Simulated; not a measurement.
**Molecular dynamics of Sc₁₈S**

The input (input.yaml):

```yaml
crystal:
  lattice:
    - [6.62, 0.0, 0.0]
    - [4.965, 8.599632, 0.0]
    - [0.0, 0.0, 18.27614]
  atoms:
    - { symbol: Sc, position: [0.0, 0.0, 0.0547161] }
    - { symbol: Sc, position: [0.5, 0.0, 0.0547161] }
    - { symbol: Sc, position: [0.0, 0.3333333, 0.0547161] }
    - { symbol: Sc, position: [0.5, 0.3333333, 0.0547161] }
    - { symbol: Sc, position: [0.0, 0.6666667, 0.0547161] }
    - { symbol: Sc, position: [0.5, 0.6666667, 0.0547161] }
    - { symbol: Sc, position: [-0.16597363, 0.22106516, 0.19365458] }
    - { symbol: Sc, position: [0.33406203, 0.22141285, 0.19367166] }
    - { symbol: Sc, position: [-0.16793467, 0.55607377, 0.19304842] }
    - { symbol: Sc, position: [0.33427123, 0.55555168, 0.19327606] }
    - { symbol: Sc, position: [-0.16718354, 0.88958435, 0.19465466] }
    - { symbol: Sc, position: [0.3328149, 0.88930842, 0.19031627] }
    - { symbol: Sc, position: [0.00328748, -0.00086961, 0.33451271] }
    - { symbol: Sc, position: [0.49751538, -0.00077527, 0.33431624] }
    - { symbol: Sc, position: [-0.00413167, 0.33817766, 0.33021271] }
    - { symbol: Sc, position: [0.49983681, 0.33351225, 0.33142671] }
    - { symbol: Sc, position: [0.0045065, 0.66023051, 0.32937699] }
    - { symbol: Sc, position: [0.49940724, 0.66861506, 0.33397505] }
    - { symbol: S, position: [0.33312056, 0.88896975, 0.42471643] }
basis:
  ecutwfc: 420.0
kpoints:
  mp_grid: { grid: [3, 2, 1] }
hamiltonian:
  xc: pbe
scf:
  occupations: { method: fermi_dirac, width: 0.15 }
  lower_state_search: "off"
  max_iter: 53
md:
  timestep: 8
  n_steps: 110
  ensemble: nve
  temperature: 2400.0
  initial_velocities: maxwell_boltzmann
  seed: 743748
  constraints: [{ sites: [0, 1, 2, 3, 4, 5] }]
```

Run as:

```bash
$ dft run input.yaml --threads 4 --pin off --max-ram 10240MiB --backend cpu --events-out ev --progress --plain --runs-dir out
```

It starts from a relaxed structure.

Output, in part (one step line in 2):

```
md step     0: t =     0.00 fs  T =  2400.0 K  F+E_penalty+E_count = -39342.97485777 eV  E_kin = 4.032912 eV  conserved = -39338.94194580 eV  (10 SCF iters)
md step     2: t =    16.00 fs  T =  1889.9 K  F+E_penalty+E_count = -39342.09744199 eV  E_kin = 3.175794 eV  conserved = -39338.92164769 eV  (10 SCF iters)
md step     4: t =    32.00 fs  T =  1009.4 K  F+E_penalty+E_count = -39340.58694939 eV  E_kin = 1.696175 eV  conserved = -39338.89077393 eV  (10 SCF iters)
md step     6: t =    48.00 fs  T =   715.0 K  F+E_penalty+E_count = -39340.09536206 eV  E_kin = 1.201487 eV  conserved = -39338.89387473 eV  (8 SCF iters)
md step     8: t =    64.00 fs  T =   956.6 K  F+E_penalty+E_count = -39340.52166039 eV  E_kin = 1.607488 eV  conserved = -39338.91417270 eV  (7 SCF iters)
md step    10: t =    80.00 fs  T =  1086.5 K  F+E_penalty+E_count = -39340.74441020 eV  E_kin = 1.825704 eV  conserved = -39338.91870667 eV  (10 SCF iters)
md step    12: t =    96.00 fs  T =   916.8 K  F+E_penalty+E_count = -39340.44639396 eV  E_kin = 1.540511 eV  conserved = -39338.90588305 eV  (7 SCF iters)
md step    14: t =   112.00 fs  T =   817.9 K  F+E_penalty+E_count = -39340.27491980 eV  E_kin = 1.374308 eV  conserved = -39338.90061202 eV  (6 SCF iters)
md step    16: t =   128.00 fs  T =   957.9 K  F+E_penalty+E_count = -39340.51777641 eV  E_kin = 1.609608 eV  conserved = -39338.90816842 eV  (6 SCF iters)
md step    18: t =   144.00 fs  T =  1126.5 K  F+E_penalty+E_count = -39340.80332250 eV  E_kin = 1.893003 eV  conserved = -39338.91031941 eV  (7 SCF iters)
md step    20: t =   160.00 fs  T =  1211.8 K  F+E_penalty+E_count = -39340.94935984 eV  E_kin = 2.036353 eV  conserved = -39338.91300697 eV  (10 SCF iters)
md step    22: t =   176.00 fs  T =  1149.4 K  F+E_penalty+E_count = -39340.83882142 eV  E_kin = 1.931396 eV  conserved = -39338.90742512 eV  (7 SCF iters)
md step    24: t =   192.00 fs  T =  1140.8 K  F+E_penalty+E_count = -39340.82628585 eV  E_kin = 1.917053 eV  conserved = -39338.90923274 eV  (7 SCF iters)
md step    26: t =   208.00 fs  T =  1153.0 K  F+E_penalty+E_count = -39340.84969852 eV  E_kin = 1.937486 eV  conserved = -39338.91221262 eV  (7 SCF iters)
md step    28: t =   224.00 fs  T =  1041.3 K  F+E_penalty+E_count = -39340.65509878 eV  E_kin = 1.749818 eV  conserved = -39338.90528037 eV  (7 SCF iters)
md step    30: t =   240.00 fs  T =   973.4 K  F+E_penalty+E_count = -39340.54216418 eV  E_kin = 1.635666 eV  conserved = -39338.90649830 eV  (10 SCF iters)
md step    32: t =   256.00 fs  T =   942.1 K  F+E_penalty+E_count = -39340.49103252 eV  E_kin = 1.583072 eV  conserved = -39338.90796071 eV  (7 SCF iters)
md step    34: t =   272.00 fs  T =   907.5 K  F+E_penalty+E_count = -39340.43141580 eV  E_kin = 1.524955 eV  conserved = -39338.90646030 eV  (6 SCF iters)
md step    36: t =   288.00 fs  T =   911.0 K  F+E_penalty+E_count = -39340.43618058 eV  E_kin = 1.530844 eV  conserved = -39338.90533675 eV  (6 SCF iters)
md step    38: t =   304.00 fs  T =   973.0 K  F+E_penalty+E_count = -39340.54395940 eV  E_kin = 1.635047 eV  conserved = -39338.90891270 eV  (6 SCF iters)
md step    40: t =   320.00 fs  T =   991.3 K  F+E_penalty+E_count = -39340.57496856 eV  E_kin = 1.665819 eV  conserved = -39338.90914909 eV  (10 SCF iters)
md step    42: t =   336.00 fs  T =  1029.6 K  F+E_penalty+E_count = -39340.63756079 eV  E_kin = 1.730149 eV  conserved = -39338.90741197 eV  (7 SCF iters)
md step    44: t =   352.00 fs  T =  1084.8 K  F+E_penalty+E_count = -39340.73584911 eV  E_kin = 1.822906 eV  conserved = -39338.91294294 eV  (7 SCF iters)
md step    46: t =   368.00 fs  T =  1021.4 K  F+E_penalty+E_count = -39340.62207966 eV  E_kin = 1.716391 eV  conserved = -39338.90568902 eV  (7 SCF iters)
md step    48: t =   384.00 fs  T =  1034.1 K  F+E_penalty+E_count = -39340.64715975 eV  E_kin = 1.737695 eV  conserved = -39338.90946462 eV  (7 SCF iters)
md step    50: t =   400.00 fs  T =  1046.7 K  F+E_penalty+E_count = -39340.66934761 eV  E_kin = 1.758803 eV  conserved = -39338.91054465 eV  (9 SCF iters)
md step    52: t =   416.00 fs  T =  1044.7 K  F+E_penalty+E_count = -39340.66812381 eV  E_kin = 1.755444 eV  conserved = -39338.91267968 eV  (7 SCF iters)
md step    54: t =   432.00 fs  T =   983.1 K  F+E_penalty+E_count = -39340.56083147 eV  E_kin = 1.651968 eV  conserved = -39338.90886309 eV  (8 SCF iters)
md step    56: t =   448.00 fs  T =   967.6 K  F+E_penalty+E_count = -39340.53895827 eV  E_kin = 1.625861 eV  conserved = -39338.91309756 eV  (7 SCF iters)
md step    58: t =   464.00 fs  T =   952.4 K  F+E_penalty+E_count = -39340.50741915 eV  E_kin = 1.600400 eV  conserved = -39338.90701953 eV  (7 SCF iters)
md step    60: t =   480.00 fs  T =   990.6 K  F+E_penalty+E_count = -39340.56889358 eV  E_kin = 1.664612 eV  conserved = -39338.90428118 eV  (10 SCF iters)
md step    62: t =   496.00 fs  T =  1157.5 K  F+E_penalty+E_count = -39340.85875552 eV  E_kin = 1.945030 eV  conserved = -39338.91372534 eV  (7 SCF iters)
md step    64: t =   512.00 fs  T =  1214.4 K  F+E_penalty+E_count = -39340.95045041 eV  E_kin = 2.040691 eV  conserved = -39338.90975983 eV  (8 SCF iters)
md step    66: t =   528.00 fs  T =  1311.1 K  F+E_penalty+E_count = -39341.10934643 eV  E_kin = 2.203065 eV  conserved = -39338.90628173 eV  (7 SCF iters)
md step    68: t =   544.00 fs  T =  1487.4 K  F+E_penalty+E_count = -39341.42381906 eV  E_kin = 2.499411 eV  conserved = -39338.92440840 eV  (7 SCF iters)
md step    70: t =   560.00 fs  T =  1280.1 K  F+E_penalty+E_count = -39341.06287135 eV  E_kin = 2.151010 eV  conserved = -39338.91186112 eV  (10 SCF iters)
md step    72: t =   576.00 fs  T =  1013.4 K  F+E_penalty+E_count = -39340.60102963 eV  E_kin = 1.702905 eV  conserved = -39338.89812442 eV  (7 SCF iters)
md step    74: t =   592.00 fs  T =  1112.0 K  F+E_penalty+E_count = -39340.77842943 eV  E_kin = 1.868665 eV  conserved = -39338.90976407 eV  (7 SCF iters)
md step    76: t =   608.00 fs  T =  1244.8 K  F+E_penalty+E_count = -39341.01231955 eV  E_kin = 2.091689 eV  conserved = -39338.92063064 eV  (7 SCF iters)
md step    78: t =   624.00 fs  T =  1179.2 K  F+E_penalty+E_count = -39340.89267786 eV  E_kin = 1.981568 eV  conserved = -39338.91110997 eV  (7 SCF iters)
md step    80: t =   640.00 fs  T =  1082.2 K  F+E_penalty+E_count = -39340.73552824 eV  E_kin = 1.818484 eV  conserved = -39338.91704459 eV  (10 SCF iters)
md step    82: t =   656.00 fs  T =   913.2 K  F+E_penalty+E_count = -39340.43289735 eV  E_kin = 1.534520 eV  conserved = -39338.89837737 eV  (7 SCF iters)
md step    84: t =   672.00 fs  T =  1126.8 K  F+E_penalty+E_count = -39340.79904025 eV  E_kin = 1.893385 eV  conserved = -39338.90565526 eV  (7 SCF iters)
md step    86: t =   688.00 fs  T =  1490.7 K  F+E_penalty+E_count = -39341.43227875 eV  E_kin = 2.504881 eV  conserved = -39338.92739787 eV  (7 SCF iters)
md step    88: t =   704.00 fs  T =  1436.4 K  F+E_penalty+E_count = -39341.32331946 eV  E_kin = 2.413772 eV  conserved = -39338.90954748 eV  (8 SCF iters)
md step    90: t =   720.00 fs  T =  1431.0 K  F+E_penalty+E_count = -39341.32343790 eV  E_kin = 2.404624 eV  conserved = -39338.91881378 eV  (10 SCF iters)
md step    92: t =   736.00 fs  T =  1315.4 K  F+E_penalty+E_count = -39341.13146681 eV  E_kin = 2.210318 eV  conserved = -39338.92114837 eV  (8 SCF iters)
md step    94: t =   752.00 fs  T =   919.3 K  F+E_penalty+E_count = -39340.44760509 eV  E_kin = 1.544801 eV  conserved = -39338.90280376 eV  (7 SCF iters)
md step    96: t =   768.00 fs  T =   826.3 K  F+E_penalty+E_count = -39340.28902519 eV  E_kin = 1.388424 eV  conserved = -39338.90060107 eV  (7 SCF iters)
md step    98: t =   784.00 fs  T =  1067.2 K  F+E_penalty+E_count = -39340.72085145 eV  E_kin = 1.793375 eV  conserved = -39338.92747658 eV  (6 SCF iters)
md step   100: t =   800.00 fs  T =   910.8 K  F+E_penalty+E_count = -39340.44412804 eV  E_kin = 1.530452 eV  conserved = -39338.91367649 eV  (10 SCF iters)
md step   102: t =   816.00 fs  T =   905.8 K  F+E_penalty+E_count = -39340.43235249 eV  E_kin = 1.522170 eV  conserved = -39338.91018276 eV  (7 SCF iters)
md step   104: t =   832.00 fs  T =  1146.9 K  F+E_penalty+E_count = -39340.85045383 eV  E_kin = 1.927247 eV  conserved = -39338.92320672 eV  (7 SCF iters)
md step   106: t =   848.00 fs  T =  1102.1 K  F+E_penalty+E_count = -39340.75638579 eV  E_kin = 1.851973 eV  conserved = -39338.90441315 eV  (7 SCF iters)
md step   108: t =   864.00 fs  T =  1263.3 K  F+E_penalty+E_count = -39341.03170757 eV  E_kin = 2.122806 eV  conserved = -39338.90890165 eV  (7 SCF iters)
md step   110: t =   880.00 fs  T =  1499.8 K  F+E_penalty+E_count = -39341.44319577 eV  E_kin = 2.520224 eV  conserved = -39338.92297182 eV  (10 SCF iters)
```

All steps were run. The conserved energy stayed within 3 meV per atom of its start (net change 1 meV per atom), so there is no drift, though single steps change it by up to 27 meV in the whole system, a sign of fast motions only just resolved. Over the second half the temperature averaged 0.48 of the 2400 K drawn at the start: a run that starts near a minimum puts about half its kinetic energy into the potential. A run of 0.88 ps of so small a system gives no equilibrium averages. Limits of this set-up: coarse k mesh, thin slab, slab without dipole correction.

Mean squared displacements from the first frame to the last: Sc 0.12 Å², S 0.76 Å².

Last frame:

```xyz
19
Lattice="6.6200 0.0000 0.0000 4.9650 8.5996 0.0000 0.0000 0.0000 18.2761" Properties=species:S:1:pos:R:3
Sc 0.000 0.000 1.000
Sc 3.310 0.000 1.000
Sc 1.655 2.866 1.000
Sc 4.965 2.866 1.000
Sc 3.310 5.733 1.000
Sc 6.620 5.733 1.000
Sc -0.173 2.149 3.661
Sc 3.057 2.103 3.586
Sc 1.501 5.179 3.514
Sc 4.797 5.160 3.877
Sc 3.389 7.923 3.691
Sc 6.529 7.809 3.535
Sc -0.162 0.467 6.342
Sc 3.203 0.050 6.294
Sc 1.724 3.260 6.338
Sc 5.056 3.196 6.079
Sc 3.121 5.952 6.513
Sc 6.551 6.038 6.550
S 6.234 8.297 8.194
```

The run took 23 min on 4 threads of Intel(R) Xeon(R) Platinum 8488C (Sapphire Rapids) (shared host), peak memory 2.6 GiB.
